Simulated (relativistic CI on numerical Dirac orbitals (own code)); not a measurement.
One change at a time: Hs CV

Base calculation: Dirac-Coulomb-Breit CI, orbitals from a KLI potential per configuration, a model potential for QED, unscaled Slater integrals.

CI space (outside the closed core 1s2): 2s2, 2s 2p, 2p2, 2p 3s, 2p 3p, 2s 3s, 2s 3p, 2s 3d, 2s 4s, 2s 4p, 2s 4d, 2s 4f, 2s 5s, 2s 5p, 3s2, 2s 5d, 2s 5f, 2s 5g, 3s 3p, 3p2. Levels of other configurations are missing.

Variants: (1) P86 correlation estimate; (2) configuration mixing switched off. Shifts of the energy above 2s2 1S_0, in eV, for the lowest level and the first level of each name with at least 55 % of one term (blank where a level changes its place among those of its configuration and J or its character, or is not in the variant):

```csv
Level,Base,Δ(1),Δ(2)
2s2 1S_0,0.0,0.0,0.0
2s 2p 3P°_0,316.0,-0.2,-14.4
2s 2p 3P°_1,356.0,-0.2,-14.5
2p2 3P_0,884.6,-0.4,-27.1
2s 2p 3P°_2,9742.8,-0.2,-15.8
2s 2p 1P°_1,9902.0,-0.2,-15.5
2p2 3P_1,10216.3,-0.5,-15.4
2p2 1D_2,10226.7,-0.5,-15.2
2p2 3P_2,19692.7,-0.5,-15.6
2p2 1S_0,19810.7,-0.5,-17.0
2s 3s 3S_1,28486.6,+1.1,-15.2
2s 3s 1S_0,28562.1,+1.1,-10.8
2s 3p 3P°_1,28621.1,+1.2,-13.0
2s 3p 3P°_0,28630.2,+1.2,-16.1
```

At this charge energies of transitions that change n are usually good to better than 1 %, and those within a shell (Δn = 0) to a few per cent.

Ionisation energy from the two ground configurations alone: base 49039.1 eV. The NIST ASD value (theoretical) is 49000 eV.

LS names give the leading component of a level, which can be under half, so a name can repeat, a term be missing and a line seem to break the LS rules.

Time and hardware: 3 timed runs behind this needed 0.97 to 1 s of wall time each, on one thread (processor not recorded).
